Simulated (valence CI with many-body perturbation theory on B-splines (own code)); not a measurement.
## Fr⁷⁹⁺: E2, E3, M1, M2 decay

Computed by relativistic CI+MBPT: six valence electrons over a frozen Dirac-Fock core [He], radial functions for each j: 9 s, 9 p, 8 d, 6 f, 3 g, 1 h, with the one-electron correlation potential Σ1 (screened to all orders), the two-electron term Σ2, the three-electron term Σ3, Breit, model QED; selected single and double excitations, second order for the rest, scaled by the run's own slope (own B-spline code, finite nucleus).

The last digits are not significant, and no measured levels were compared; by estimate large intervals hold to a few tenths of a per cent, small ones and those within an open d or f shell to about a per cent. Among the levels kept, up to 1900 cm⁻¹ of a level comes from second order outside the variational space, and about a tenth of that is noise between levels of different J, which matters for small intervals.

Lines 1 to 43 of 43 in falling wavelength, among levels below 127190 × 10³ cm⁻¹, chosen from the decays that carry over 1 % of a level's rate. Wavelengths and rates use the calculated energies. Electric multipoles are in the length gauge with retardation, E1 and E2 with the static RPA response of the core. M1 uses the relativistic operator with retardation. Weak lines are less certain than strong ones. Lines between different terms over intervals too small for the method are left out, as are lines whose strength nearly cancels. The highest levels of a list are the least certain.

Levels are named by their leading jj configuration (3d3/2^4 stands for four electrons in 3d with j = 3/2), which in mixed levels can hold well under half, so a name can repeat and another be missing. Letters in brackets count levels of one name in rising energy.

```tsv
λ vac (nm)	Upper	Lower	Type	A (s⁻¹)	Branch %
15.86	(2s^2 2p1/2^2 2p3/2^2) J=0	(2s^2 2p1/2^2 2p3/2^2) J=2	E2	1.46e+02	100.0
0.4240	(2s^2 2p1/2 2p3/2^3) J=1	(2s^2 2p1/2^2 2p3/2^2) J=0	M1	7.45e+10	27.1
0.4158	(2s^2 2p1/2 2p3/2^2 3p1/2) J=1 [a]	(2s^2 2p1/2^2 2p3/2 3p1/2) J=2	M1	3.94e+10	1.8
0.4157	(2s^2 2p1/2 2p3/2^2 3p1/2) J=1 [a]	(2s^2 2p1/2^2 2p3/2 3p1/2) J=1	M1	1.96e+11	8.7
0.4147	(2s^2 2p1/2 2p3/2^2 3p1/2) J=2 [a]	(2s^2 2p1/2^2 2p3/2 3p1/2) J=2	M1	1.83e+11	4.7
0.4129	(2s^2 2p1/2 2p3/2^3) J=1	(2s^2 2p1/2^2 2p3/2^2) J=2	M1	1.99e+11	72.1
0.4105	(2s^2 2p1/2 2p3/2^3) J=2	(2s^2 2p1/2^2 2p3/2^2) J=2	M1	1.18e+11	96.8
0.4105	(2s^2 2p1/2 2p3/2^3) J=2	(2s^2 2p1/2^2 2p3/2^2) J=2	E2	3.08e+09	2.5
0.4074	(2s^2 2p3/2^4) J=0	(2s^2 2p1/2 2p3/2^3) J=2	E2	9.27e+09	1.1
0.4050	(2s^2 2p3/2^4) J=0	(2s^2 2p1/2 2p3/2^3) J=1	M1	4.90e+11	57.1
0.4033	(2s^2 2p1/2 2p3/2^2 3p1/2) J=1 [b]	(2s^2 2p1/2^2 2p3/2 3p1/2) J=2	M1	1.04e+11	2.4
0.3949	(2s^2 2p1/2 2p3/2^2 3p1/2) J=0	(2s^2 2p1/2^2 2p3/2 3p1/2) J=1	M1	1.27e+11	2.0
0.1031	(2s^2 2p1/2^2 2p3/2 3p1/2) J=1	(2s^2 2p1/2^2 2p3/2^2) J=0	M1	9.80e+10	2.5
0.1031	(2s^2 2p1/2^2 2p3/2 3p1/2) J=2	(2s^2 2p1/2^2 2p3/2^2) J=0	E2	1.35e+12	20.9
0.1028	(2s^2 2p1/2 2p3/2^2 3p1/2) J=1 [a]	(2s^2 2p1/2 2p3/2^3) J=2	E2	7.07e+11	31.4
0.1028	(2s^2 2p1/2 2p3/2^2 3p1/2) J=1 [a]	(2s^2 2p1/2 2p3/2^3) J=2	M1	5.03e+10	2.2
0.1027	(2s^2 2p1/2 2p3/2^2 3p1/2) J=2 [a]	(2s^2 2p1/2 2p3/2^3) J=2	M1	1.65e+11	4.3
0.1027	(2s^2 2p1/2 2p3/2^2 3p1/2) J=2 [a]	(2s^2 2p1/2 2p3/2^3) J=2	E2	4.82e+10	1.3
0.1026	(2s^2 2p1/2 2p3/2^2 3p1/2) J=1 [a]	(2s^2 2p1/2 2p3/2^3) J=1	E2	7.06e+11	31.4
0.1026	(2s^2 2p1/2 2p3/2^2 3p1/2) J=1 [a]	(2s^2 2p1/2 2p3/2^3) J=1	M1	2.54e+11	11.3
0.1026	(2s^2 2p1/2 2p3/2^2 3p1/2) J=3	(2s^2 2p1/2 2p3/2^3) J=2	E2	4.18e+12	80.9
0.1026	(2s^2 2p1/2 2p3/2^2 3p1/2) J=2 [a]	(2s^2 2p1/2 2p3/2^3) J=1	E2	3.25e+12	84.4
0.1025	(2s^2 2p1/2^2 2p3/2 3p1/2) J=1	(2s^2 2p1/2^2 2p3/2^2) J=2	E2	3.55e+12	89.0
0.1025	(2s^2 2p1/2^2 2p3/2 3p1/2) J=1	(2s^2 2p1/2^2 2p3/2^2) J=2	M1	2.52e+11	6.3
0.1025	(2s^2 2p1/2^2 2p3/2 3p1/2) J=2	(2s^2 2p1/2^2 2p3/2^2) J=2	E2	4.91e+12	75.8
0.1025	(2s^2 2p1/2^2 2p3/2 3p1/2) J=2	(2s^2 2p1/2^2 2p3/2^2) J=2	M1	1.51e+11	2.3
0.1024	(2s^2 2p1/2 2p3/2^2 3p1/2) J=3	(2s^2 2p1/2 2p3/2^3) J=1	E2	6.97e+11	13.5
0.1021	(2s^2 2p1/2 2p3/2^2 3p1/2) J=2 [b]	(2s^2 2p1/2 2p3/2^3) J=2	E2	2.39e+12	36.2
0.1021	(2s^2 2p1/2 2p3/2^2 3p1/2) J=2 [b]	(2s^2 2p1/2 2p3/2^3) J=2	M1	1.11e+11	1.7
0.1020	(2s^2 2p1/2 2p3/2^2 3p1/2) J=1 [b]	(2s^2 2p1/2 2p3/2^3) J=2	E2	1.82e+12	42.9
0.1020	(2s^2 2p1/2 2p3/2^2 3p1/2) J=1 [b]	(2s^2 2p1/2 2p3/2^3) J=2	M1	1.31e+11	3.1
0.1020	(2s 2p1/2^2 2p3/2^2 3p1/2) J=0	(2s 2p1/2^2 2p3/2^3) J=2	E2	3.63e+12	6.2
0.1020	(2s^2 2p1/2 2p3/2^2 3p1/2) J=2 [b]	(2s^2 2p1/2 2p3/2^3) J=1	E2	5.86e+11	8.9
0.1020	(2s^2 2p1/2 2p3/2^2 3p1/2) J=2 [b]	(2s^2 2p1/2 2p3/2^3) J=1	M1	7.21e+10	1.1
0.1019	(2s^2 2p1/2 2p3/2^2 3p1/2) J=1 [b]	(2s^2 2p1/2 2p3/2^3) J=1	E2	1.83e+12	43.0
0.1015	(2s^2 2p1/2 2p3/2^2 3p1/2) J=0	(2s^2 2p1/2 2p3/2^3) J=2	E2	3.63e+12	55.9
0.1013	(2s^2 2p1/2 2p3/2^2 3p1/2) J=0	(2s^2 2p1/2 2p3/2^3) J=1	M1	1.52e+11	2.3
0.09595	(2s^2 2p1/2^2 2p3/2 3p3/2) J=2	(2s^2 2p1/2^2 2p3/2^2) J=0	E2	1.44e+12	14.1
0.09564	(2s^2 2p1/2^2 2p3/2 3p3/2) J=3	(2s^2 2p1/2^2 2p3/2^2) J=2	E2	2.84e+12	26.5
0.09564	(2s^2 2p1/2^2 2p3/2 3p3/2) J=1	(2s^2 2p1/2^2 2p3/2^2) J=2	E2	2.85e+12	26.9
0.09512	(2s^2 2p1/2^2 2p3/2 3p3/2) J=0	(2s^2 2p1/2^2 2p3/2^2) J=2	E2	7.25e+12	42.3
0.09311	(2s^2 2p1/2^2 2p3/2 3d5/2) J=4	(2s^2 2p1/2^2 2p3/2^2) J=2	M2	2.66e+11	47.0
0.09311	(2s^2 2p1/2^2 2p3/2 3d5/2) J=4	(2s^2 2p1/2^2 2p3/2^2) J=2	E3	2.01e+10	3.6
```

Cost: the run behind this needed 4.7 min of wall time on one thread of Intel Xeon at 2.3 GHz. The host was shared with other jobs, which can slow a run.
